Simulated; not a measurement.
Po III, 82 electrons, occupied as [Hg] 6p2. All-electron calculation, Dirac Kohn-Sham, SOGGA, spin-unpolarised, spherical densities, finite nucleus; open shells fill j = l - 1/2 first; Fermi nuclear charge, rms radius 5.5628 fm. Program: a radial shooting solver on a logarithmic mesh with Libxc functionals.

Unscreened Slater integrals over Kohn-Sham orbitals (cm^-1). Large and small components are both included. Empty in this configuration: 6p3/2.

| integral | value |
|---|---|
| F0(6p1/2,6p1/2) | 85648 |
| F0(6p1/2,6s1/2) | 91703 |
| G1(6p1/2,6s1/2) | 61739 |
| F0(6p1/2,5d5/2) | 103790 |
| G3(6p1/2,5d5/2) | 13807 |
| F0(6p1/2,5d3/2) | 104300 |
| G1(6p1/2,5d3/2) | 15089 |
| F0(6p1/2,6p3/2) | 80901 |
| G2(6p1/2,6p3/2) | 42770 |
| F0(6s1/2,6s1/2) | 99718 |
| F0(6s1/2,5d5/2) | 117450 |
| G2(6s1/2,5d5/2) | 24627 |
| F0(6s1/2,5d3/2) | 118200 |
| G2(6s1/2,5d3/2) | 22417 |
| F0(6s1/2,6p3/2) | 85653 |
| G1(6s1/2,6p3/2) | 50992 |
| F0(5d5/2,5d5/2) | 166570 |
| F2(5d5/2,5d5/2) | 87440 |
| F4(5d5/2,5d5/2) | 58651 |
| F0(5d5/2,5d3/2) | 169290 |
| F2(5d5/2,5d3/2) | 88804 |
| G2(5d5/2,5d3/2) | 88635 |
| G4(5d5/2,5d3/2) | 59491 |
| F0(5d5/2,6p3/2) | 94670 |
| F2(5d5/2,6p3/2) | 29859 |
| G1(5d5/2,6p3/2) | 10557 |
| G3(5d5/2,6p3/2) | 9328.6 |
| F0(5d3/2,5d3/2) | 172170 |
| F2(5d3/2,5d3/2) | 90423 |
| F0(5d3/2,6p3/2) | 95060 |
| F2(5d3/2,6p3/2) | 28896 |
| G1(5d3/2,6p3/2) | 9354.7 |
| G3(5d3/2,6p3/2) | 8515.5 |
| F0(6p3/2,6p3/2) | 77066 |
| F2(6p3/2,6p3/2) | 42158 |

Timing: the calculation behind this took 0.27 s of wall time on one thread of Arm Neoverse N1. The host was shared with other jobs, which can slow a run.
